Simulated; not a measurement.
`BO[SiH](S)Cl` + CH₃OH → `OC[SiH](S)Cl` + `BO`  (formal exchange of groups at the Si–O bond)

Isolated molecules relaxed with PBE0-D4/def2-TZVP; ΔE leaves out vibrations. CCSD(T)/CBS adds triple-zeta CCSD(T) − MP2 to the extrapolated MP2 energy (def2 sets, frozen cores). This one scheme is used for every species. Each species was taken in one conformer, which may not be the lowest.

```tsv
species	CCSD/CBS(def2) energy (Eh)
`BO[SiH](S)Cl`	-1249.13193
CH₃OH	-115.60252
`OC[SiH](S)Cl`	-1262.90245
`BO`	-101.79228
```

(1) Work out ΔE.

Largest T1 diagnostic among the species: 0.014.

## Answers

(1) ΔE = (-1262.90245) + (-101.79228) − (-1249.13193) − (-115.60252) = 0.03972 Eh = +104.3 kJ/mol. CCSD(T)/CBS gives +100.9 kJ/mol.

In def2-TZVPP, CCSD(T) changes the Hartree–Fock value by −24.4 kJ/mol (the triples alone add −3.4 kJ/mol) and MP2 changes it by −23.4 kJ/mol. From PBE to PBE0 (25 % exact exchange), in def2-TZVPP and without D4, ΔE moves by +6.4 kJ/mol.

Wall times of runs on species here: PBE0-D4/def2-TZVP vibrational analysis (2 runs), 13 to 29 s each. They ran on 2 threads (processor not recorded). Development build of the program.
